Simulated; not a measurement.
Gas-phase electronic energies from the program, PBE0-D4/def2-TZVP geometries. CCSD(T)/CBS adds triple-zeta CCSD(T) − MP2 to the extrapolated MP2 energy (def2 sets, frozen cores). This one scheme is used for every species. Functionals use def2-TZVPP. HSE06 is defined as in plane-wave codes. Each species was taken in one conformer, which may not be the lowest. Close contacts that the SMILES don't draw, and that count in the energies: H···Al 1.99 Å in `B[NH][AlH][Cl]`.

`B[O][AlH][OH]` + `[NH2][AlH][Cl]` → `B[NH][AlH][Cl]` + `[OH][AlH][OH]`  (ligand exchange at a B–O bond)

| level | ΔE (kJ/mol) | difference from CCSD(T)/CBS |
| --- | --- | --- |
| HSE06-D4 | 15.2 | -4.6 |
| BLYP | 32.8 | 13.0 |
| PBE0 | 16.9 | -2.9 |
| r2SCANh | 18.6 | -1.2 |
| RPA@PBE/def2-TZVPP | 22.8 | 3.0 |
| MP2/def2-SVP | 23.9 | 4.1 |
| HF/def2-TZVPP | 54.4 | 34.6 |
| HF/def2-QZVPP | 54.7 | 34.9 |
| MP2/def2-QZVPP | 19.5 | -0.3 |
| CCSD/CBS(def2) | 24.8 | 5.0 |
| CCSD(T)/CBS | 19.8 | 0 |

Largest T1 diagnostic among the species: 0.014.

Leaving LDA and LC-ωPBE aside and taking each functional with its dispersion term where it has one, the values, not all of them listed here, spread over 23.7 kJ/mol, from PBE-D4 to BHLYP-D4. LDA lies −10.4 kJ/mol from PBE without D4. From BLYP to BHLYP (50 % exact exchange), in def2-TZVPP and without D4, ΔE moves by +5.2 kJ/mol.

CCSD(T)/CBS has its own doubt, a few kJ/mol and more with outer-core shells, so smaller differences from it don't rank the levels.

Wall-clock times of runs on species here (6 to 8 atoms): CCSD(T)/def2-SVP single point (4 runs), 0.3 to 3.1 s each; BHLYP-D4/def2-TZVPP single point (4 runs), 0.45 to 3.6 s each; CCSD(T)/def2-TZVPP single point (4 runs), 2.7 to 45 s each; PBE0-D4/def2-TZVP vibrational analysis (4 runs), 11 s to 2.4 min each. They ran on 2 to 4 threads of Intel Xeon 6975P-C or Intel Xeon Platinum 8259CL (where recorded). Some hosts were shared with other jobs. The program was a development build.
